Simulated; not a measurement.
Rf I, 104 electrons, occupied as [Rn] 5f14 6d2 7s2 (the NIST ground configuration). Calculated with a radial shooting solver on a logarithmic mesh with Libxc functionals: scalar-relativistic Kohn-Sham, AM05, spin-polarised, spherical densities, point nucleus; open shells are filled with parallel spins first (spin-orbit coupling, left out, can overturn this in heavy ions).

Unscreened Slater integrals over Kohn-Sham orbitals (eV). They are taken over the spin-up orbitals. Empty in this configuration: 7p.

integral,value
"F0(6d,6d)",8.9953
"F2(6d,6d)",4.4678
"F4(6d,6d)",2.8741
"F0(6d,7s)",8.1256
"G2(6d,7s)",3.4332
"F0(6d,5f)",11.846
"F2(6d,5f)",3.0131
"F4(6d,5f)",1.4442
"G1(6d,5f)",1.3438
"G3(6d,5f)",1.0375
"G5(6d,5f)",0.78918
"F0(6d,6p)",11.234
"F2(6d,6p)",4.7318
"G1(6d,6p)",4.8769
"G3(6d,6p)",3.0107
"F0(6d,7p)",5.6996
"F2(6d,7p)",2.0926
"G1(6d,7p)",1.6774
"G3(6d,7p)",1.1223
"F0(7s,7s)",7.6234
"F0(7s,5f)",9.7674
"G3(7s,5f)",0.42786
"F0(7s,6p)",9.4079
"G1(7s,6p)",1.0032
"F0(7s,7p)",5.5757
"G1(7s,7p)",2.6132
"F0(5f,5f)",26.230
"F2(5f,5f)",13.035
"F4(5f,5f)",8.5432
"F6(5f,5f)",6.2888
"F0(5f,6p)",19.413
"F2(5f,6p)",8.0862
"G2(5f,6p)",4.7703
"G4(5f,6p)",3.5836
"F0(5f,7p)",6.2022
"F2(5f,7p)",0.66273
"G2(5f,7p)",0.15416
"G4(5f,7p)",0.13548
"F0(6p,6p)",16.746
"F2(6p,6p)",9.1232
"F0(6p,7p)",6.0815
"F2(6p,7p)",1.0925
"G0(6p,7p)",0.17119
"G2(6p,7p)",0.23113
"F0(7p,7p)",4.6677
"F2(7p,7p)",2.4443

Derived for the open shells (J is the average intra-shell exchange parameter used in DFT+U). 6d: Racah B = F2/49 - 5 F4/441 = 0.05859 eV, C = 35 F4/441 = 0.2281 eV, C/B = 3.89, F4/F2 = 0.643, J = (F2 + F4)/14 = 0.5244 eV.

The calculation behind this took 0.59 s of wall time on one thread of Arm Neoverse N1. The host was shared, so the time is rough.
